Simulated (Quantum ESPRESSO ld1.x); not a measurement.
Species: Tc+. Configuration: [Kr] 4d5 5s0.5 5p0.5 (fractional occupations, a model configuration). Calculated with ld1.x of Quantum ESPRESSO 7.5: scalar-relativistic Kohn-Sham, LDA (Slater exchange, Perdew-Zunger correlation), spin-polarised, spherical densities, point nucleus; open shells are filled with parallel spins first.

Unscreened Slater integrals over Kohn-Sham orbitals (eV). They are taken over the spin-up orbitals.

\begin{tabular}{lr}
integral & value \\ \hline
F0(5p,5p) & 6.7256 \\
F2(5p,5p) & 3.6180 \\
F0(5p,5s) & 7.3746 \\
G1(5p,5s) & 4.7198 \\
F0(5p,4d) & 8.3162 \\
F2(5p,4d) & 2.5576 \\
G1(5p,4d) & 1.2562 \\
G3(5p,4d) & 0.99954 \\
F0(5p,4p) & 8.6182 \\
F2(5p,4p) & 1.8074 \\
G0(5p,4p) & 0.36675 \\
G2(5p,4p) & 0.46455 \\
F0(5s,5s) & 8.3352 \\
F0(5s,4d) & 9.9487 \\
G2(5s,4d) & 2.0807 \\
F0(5s,4p) & 10.456 \\
G1(5s,4p) & 0.73735 \\
F0(4d,4d) & 14.947 \\
F2(4d,4d) & 7.3809 \\
F4(4d,4d) & 4.7854 \\
F0(4d,4p) & 17.227 \\
F2(4d,4p) & 8.2543 \\
G1(4d,4p) & 10.217 \\
G3(4d,4p) & 6.1998 \\
F0(4p,4p) & 20.879 \\
F2(4p,4p) & 10.939 \\
\end{tabular}

Derived for the open shells (J is the average intra-shell exchange parameter used in DFT+U). 4d: Racah B = F2/49 - 5 F4/441 = 0.09637 eV, C = 35 F4/441 = 0.3798 eV, C/B = 3.94, F4/F2 = 0.648, J = (F2 + F4)/14 = 0.8690 eV. 5p: J = F2/5 = 0.7236 eV.

The run behind this took 1.5 s (wall time) on one thread (processor not recorded).
